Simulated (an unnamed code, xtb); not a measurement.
Molecule: AlOCl (charge 0, singlet). SMILES: [O]=[Al][Cl]

Atoms: Al1, O2, Cl3. Bonds: Al1-O2, Al1-Cl3.

Optimised bond lengths (Å) and angles (degrees) at several levels: GFN1-xTB with xtb; GFN2-xTB with xtb; HF/def2-TZVP with the unnamed code; SVWN5/def2-TZVP with the unnamed code; r2SCAN/def2-TZVP with the unnamed code; wB97X-V/def2-TZVP with the unnamed code; MP2/def2-TZVP with the unnamed code.

```tsv
coordinate	GFN1-xTB	GFN2-xTB	HF/def2-TZVP	SVWN5/def2-TZVP	r2SCAN/def2-TZVP	wB97X-V/def2-TZVP	MP2/def2-TZVP
Al1-O2	1.566	1.566	1.562	1.598	1.599	1.590	1.617
Al1-Cl3	2.037	2.014	2.050	2.056	2.062	2.055	2.069
O2-Al1-Cl3	180.0	180.0	180.0	180.0	180.0	180.0	180.0
```
